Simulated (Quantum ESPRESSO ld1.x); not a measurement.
ld1.x (Quantum ESPRESSO 7.5) input

```
 &input
    zed=84.0,
    iswitch=1,
    rel=2,
    dft='BLYP',
    config='[Kr] 4d10 4f3',
    rel_dist='average',
    verbosity='high',
    lsmall=.true.,
    prefix='ld1',
    max_out_wfc=37,
    file_charge='ld1.rho',
 /
```

It prints, in part:

```
     Program LD1 v.7.5 starts

     --------------------------- All-electron run ----------------------------

     dirac relativistic calculation

     atomic number is 84.00
     dft =BLYP   lsd =0 sic =0 latt =0  beta=0.20 tr2=1.0E-14
     Exchange-correlation= BLYP
                           (   1   3   1   3   0   0   0)
     mesh =2131 r(mesh) = 100.40211 a.u. xmin = -8.00 dx = 0.00800
     1 Ry =  13.60569312 eV, c = 137.03599908

     n l j   nl                  e(Ry)          e(Ha)          e(eV)
     Spin orbit split results
     1 0 0.5 1S 1( 2.00)   -6943.580589039   -3471.790294519 -94472.2266692
     2 0 0.5 2S 1( 2.00)   -1333.420374567    -666.710187283 -18142.1084203
     2 1 0.5 2P 1( 2.00)   -1285.344306727    -642.672153364 -17488.0001947
     2 1 1.5 2P 1( 4.00)   -1104.748995693    -552.374497846 -15030.8758133
     3 0 0.5 3S 1( 2.00)    -398.119454936    -199.059727468  -5416.6911301
     3 1 0.5 3P 1( 2.00)    -376.587386870    -188.293693435  -5123.7324197
     3 1 1.5 3P 1( 4.00)    -335.626413294    -167.813206647  -4566.4299832
     4 0 0.5 4S 1( 2.00)    -159.945440988     -79.972720494  -2176.1685865
     4 1 0.5 4P 1( 2.00)    -150.493385313     -75.246692656  -2047.5668176
     4 1 1.5 4P 1( 4.00)    -138.743399310     -69.371699655  -1887.7001139
     3 2 1.5 3D 1( 4.00)    -300.745668867    -150.372834433  -4091.8532787
     3 2 2.5 3D 1( 6.00)    -292.099698146    -146.049849073  -3974.2188543
     4 2 1.5 4D 1( 4.00)    -123.564137796     -61.782068898  -1681.1757399
     4 2 2.5 4D 1( 6.00)    -121.192809485     -60.596404742  -1648.9121746
     4 3 2.5 4F 1( 1.29)    -102.371228721     -51.185614360  -1392.8315226
     4 3 3.5 4F 1( 1.71)    -101.711379514     -50.855689757  -1383.8538168
     Averaged results
     1 0     1S 1( 2.00)   -6943.580589039   -3471.790294519 -94472.2266692
     2 0     2S 1( 2.00)   -1333.420374567    -666.710187283 -18142.1084203
     2 1     2P 1( 6.00)   -1164.947432704    -582.473716352 -15849.9172738
     3 0     3S 1( 2.00)    -398.119454936    -199.059727468  -5416.6911301
     3 1     3P 1( 6.00)    -349.280071152    -174.640035576  -4752.1974621
     4 0     4S 1( 2.00)    -159.945440988     -79.972720494  -2176.1685865
     4 1     4P 1( 6.00)    -142.660061311     -71.330030655  -1940.9890151
     3 2     3D 1(10.00)    -295.558086434    -147.779043217  -4021.2726240
     4 2     4D 1(10.00)    -122.141340809     -61.070670405  -1661.8176007
     4 3     4F 1( 3.00)    -101.994172032     -50.997086016  -1387.7014050

     final scf error:  9.7E-15 reached in  32 iterations

     Etot =  -43160.995670 Ry,  -21580.497835 Ha, -587235.261975 eV

     Ekin =   50960.379779 Ry,   25480.189890 Ha,  693351.288710 eV
     Encl = -104695.832544 Ry,  -52347.916272 Ha,-1424459.368853 eV
     Eh   =   11281.596132 Ry,    5640.798066 Ha,  153493.934903 eV
     Exc  =    -707.139037 Ry,    -353.569519 Ha,   -9621.116735 eV

     normalization and overlap integrals

     s(1S/1S) =  1.000000  <r> =   0.0155  <r2> =    0.0003  r(max) =   0.0094
     LC norm =  0.89654266 + SC norm =  0.10345734 =  1.00000000
     s(2S/2S) =  1.000000  <r> =   0.0646  <r2> =    0.0050  r(max) =   0.0553
     LC norm =  0.97604817 + SC norm =  0.02395183 =  1.00000000
     s(2P/2P) =  1.000000  <r> =   0.0529  <r2> =    0.0035  r(max) =   0.0408
     LC norm =  0.97595445 + SC norm =  0.02404555 =  1.00000000
     s(2P/2P) =  1.000000  <r> =   0.0621  <r2> =    0.0047  r(max) =   0.0483
     LC norm =  0.97900801 + SC norm =  0.02099199 =  1.00000000
     s(3S/3S) =  1.000000  <r> =   0.1674  <r2> =    0.0322  r(max) =   0.1552
     LC norm =  0.99184028 + SC norm =  0.00815972 =  1.00000000
     s(3P/3P) =  1.000000  <r> =   0.1581  <r2> =    0.0292  r(max) =   0.1456
     LC norm =  0.99190231 + SC norm =  0.00809769 =  1.00000000
     s(3P/3P) =  1.000000  <r> =   0.1744  <r2> =    0.0353  r(max) =   0.1603
     LC norm =  0.99277074 + SC norm =  0.00722926 =  1.00000000
     s(4S/4S) =  1.000000  <r> =   0.3521  <r2> =    0.1397  r(max) =   0.3400
     LC norm =  0.99681553 + SC norm =  0.00318447 =  1.00000000
     s(4P/4P) =  1.000000  <r> =   0.3497  <r2> =    0.1388  r(max) =   0.3373
     LC norm =  0.99689630 + SC norm =  0.00310370 =  1.00000000
     s(4P/4P) =  1.000000  <r> =   0.3773  <r2> =    0.1612  r(max) =   0.3654
     LC norm =  0.99719272 + SC norm =  0.00280728 =  1.00000000
     s(3D/3D) =  1.000000  <r> =   0.1512  <r2> =    0.0268  r(max) =   0.1251
     LC norm =  0.99290794 + SC norm =  0.00709206 =  1.00000000
     s(3D/3D) =  1.000000  <r> =   0.1561  <r2> =    0.0284  r(max) =   0.1291
     LC norm =  0.99313683 + SC norm =  0.00686317 =  1.00000000
     s(4D/4D) =  1.000000  <r> =   0.3693  <r2> =    0.1563  r(max) =   0.3511
     LC norm =  0.99735337 + SC norm =  0.00264663 =  1.00000000
     s(4D/4D) =  1.000000  <r> =   0.3772  <r2> =    0.1628  r(max) =   0.3567
     LC norm =  0.99742717 + SC norm =  0.00257283 =  1.00000000
     s(4F/4F) =  1.000000  <r> =   0.3519  <r2> =    0.1415  r(max) =   0.2991
     LC norm =  0.99770362 + SC norm =  0.00229638 =  1.00000000
     s(4F/4F) =  1.000000  <r> =   0.3553  <r2> =    0.1440  r(max) =   0.3016
     LC norm =  0.99773209 + SC norm =  0.00226791 =  1.00000000

     LC charge = 48.42547416 + SC charge =  0.57452584 = 49.00000000

     ------------------------ End of All-electron run ------------------------
```

Run on one thread of a shared host, so times are rough (Intel(R) Xeon(R) Processor @ 2.60GHz): 0.49 s of CPU time, 1.4 s wall, 32 iterations on 2131 mesh points.
